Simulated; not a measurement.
The gradient vanishes at this geometry of [SiHCl]+.

```xyz
3

Si     0.2503    -0.0567     0.7628
H      1.3951    -0.4042    -0.1526
Cl    -1.6453     0.4610    -0.6102
```
Charge +1, spin multiplicity 4.

Question: A frequency calculation with B3LYP (VWN5)/def2-TZVP, unrestricted follows. What does it show?

Answer: Minimum. Harmonic wavenumbers (cm⁻¹): 283, 482, 2000. At this level the state lies 98.0 kcal/mol above the end found at multiplicity 2. At this point <S²> = 3.76.
